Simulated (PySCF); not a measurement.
## How the electrostatic solvation energy scales with the dielectric constant

System: ClMg, charge +1, singlet, at a GFN2-xTB geometry (such geometries of metal compounds can be far from the true shape). Level: PySCF with B3LYP/cc-pVDZ. Sums are taken with unrounded values, so a last digit can differ.

IEF-PCM at a fixed geometry gives E(solvent) - E(gas) = -100.18 kcal/mol in dimethylsulfoxide (ε = 46.826). Other solvents: acetonitrile (ε = 35.688), methanol (ε = 32.613), dichloromethane (ε = 8.93), toluene (ε = 2.3741).

Q: Estimate the other solvents by scaling with f(ε) = 1 - 1/ε (Born, for a charge).

A: f = 0.9786 for dimethylsulfoxide; each estimate is -100.18 × f(ε)/0.9786.
| solvent | f(ε) | estimate (kcal/mol) | IEF-PCM run (kcal/mol) |
|---|---|---|---|
| acetonitrile | 0.9720 | -99.50 | -99.37 |
| methanol | 0.9693 | -99.23 | -99.05 |
| dichloromethane | 0.8880 | -90.90 | -89.41 |
| toluene | 0.5788 | -59.25 | -55.48 |
A sphere with this energy has the Born radius q²f/(2|ΔE|) = 1.62 Å. Cavity and dispersion terms are in neither column.
